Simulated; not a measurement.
`O=C1C[SiH]1[SiH3]` + H₂ → `O=C1C[SiH2]1` + SiH₄ at 700 K and 1 bar (hydrogenolysis of the Si–Si bond).

Gas-phase electronic energies from the program, PBE0-D4/def2-TZVP geometries. CBS: MP2 limit from def2 TZ/QZ plus the TZ coupled-cluster correction, frozen cores. This one scheme is used for every species.

```csv
species,CCSD(T)/CBS energy (Eh),H − E (kJ/mol),S (J/(mol·K))
`O=C1C[SiH]1[SiH3]`,-732.96220,262.5,498.8
H₂,-1.17544,46.8,155.3
`O=C1C[SiH2]1`,-442.67700,190.3,393.8
SiH₄,-291.46306,115.5,252.9
```

H − E and S are ideal-gas, rigid-rotor, harmonic terms from PBE0-D4/def2-TZVP, for one conformer and one mirror image of each species. For small species the MP2-based limit differs from directly extrapolated CCSD(T) by up to some mEh (0.8 for H₂); such offsets cancel only in part. 1 Eh = 2625.50 kJ/mol, R = 8.31446 J/(mol·K).

By hand: ΔE, ΔH, ΔS and ΔG.

ΔE = (-442.67700) + (-291.46306) − (-732.96220) − (-1.17544) = -0.00242 Eh = -6.4 kJ/mol. Δ(H − E) = 190.3 + 115.5 − 262.5 − 46.8 = -3.5, so ΔH = -9.9 kJ/mol. ΔS = 393.8 + 252.9 − 498.8 − 155.3 = -7.4 J/(mol·K). ΔG = -9.9 − 700 × (-7.4)/1000 = -4.7 kJ/mol.

By hand: the equilibrium constant, and the temperature at which ΔG would vanish if ΔH and ΔS stayed fixed.

log₁₀ K = −ΔG/(RT ln 10) = 0.4. ΔG = 0 at ΔH/ΔS = 1338 K, though so small a ΔH makes that figure unsure.

TΔS isn't small against ΔH here. The sign of ΔG lies within the doubt. A doubt of 5 kJ/mol in ΔE shifts log₁₀ K by 0.4 here. Other conformers and mirror images would add mixing entropy, several J/(mol·K) or more a flexible species. Modes under 60 cm⁻¹, often nearly free rotors, make the harmonic entropy too high. These are equilibria of isolated gas molecules and say nothing of rates. Largest T1 diagnostic: 0.017 (customary marks: 0.02 for closed shells, 0.045 for open ones).

Wall-clock times of runs on species here (2 to 11 atoms): PBE0-D4/def2-TZVP relaxation (4 runs), 0.15 to 78 s each; PBE0-D4/def2-TZVP vibrational analysis (4 runs), 0.15 s to 2.8 min each. They ran on 2 to 4 threads of Arm Neoverse V1 or Arm Neoverse V2 (where recorded). Some hosts were shared, and the program was a development build.
